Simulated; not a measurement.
Cl2La, charge +1, singlet, geometry from GFN2-xTB (such geometries of metal compounds can be far from the true shape) (the multiplicity is a formal guess) (core potentials on La). Base run: B3LYP/def2-SV(P).

Here is a job for the program.
Input:
```yaml
crystal:
  periodic: [false, false, false]
  atoms:
    - {symbol: La, position_ang: [0.44085595, -0.03288820, 0.54719399]}
    - {symbol: Cl, position_ang: [0.61454882, 0.32765128, -1.99155080]}
    - {symbol: Cl, position_ang: [-2.09271289, -0.21737908, 0.15684153]}
basis:
  gaussian:
    orbitals: def2-SV_P_.json
hamiltonian:
  xc: b3lyp
total_charge: 1
```
The basis file holds def2-SV(P) in the JSON format of the Basis Set Exchange.

Variants of this job, named by their change:

| change | ΔE vs base (kcal/mol) | <S^2> |
|---|---|---|
| base | 0.000 | 0.000 |
| charge = 0; multiplicity = 2 | -142.1 | 0.751 |
| charge = 1; multiplicity = 3 | [?] | [?] |
| charge = 1; multiplicity = 5; reference = restricted open-shell | [?] | 6.000 |
| charge = 1; multiplicity = 5 | 230.0 | 6.004 |
| charge = 2; multiplicity = 4 | 460.5 | 3.755 |
| charge = 2; multiplicity = 4; reference = restricted open-shell | 462.1 | 3.750 |
| charge = 2; multiplicity = 2; reference = restricted open-shell | [?] | 0.750 |
| reference = unrestricted | 0.000 | 0.000 |
| charge = 3; multiplicity = 1 | 866.9 | 0.000 |
| charge = 2; multiplicity = 2 | 343.4 | 0.763 |

Q: Complete the blanks.

A: 
- charge = 1; multiplicity = 3, ΔE vs base (kcal/mol): 86.4
- charge = 1; multiplicity = 3, <S^2>: 2.008
- charge = 1; multiplicity = 5; reference = restricted open-shell, ΔE vs base (kcal/mol): 231.6
- charge = 2; multiplicity = 2; reference = restricted open-shell, ΔE vs base (kcal/mol): 344.7

All states are at the same geometry, so the differences are vertical. Another spin state of an ion may lie lower. Anions depend strongly on diffuse functions, and one that lies above the neutral species isn't bound at this level. A row whose <S^2> is well above S(S+1) is a mixture of spin states.
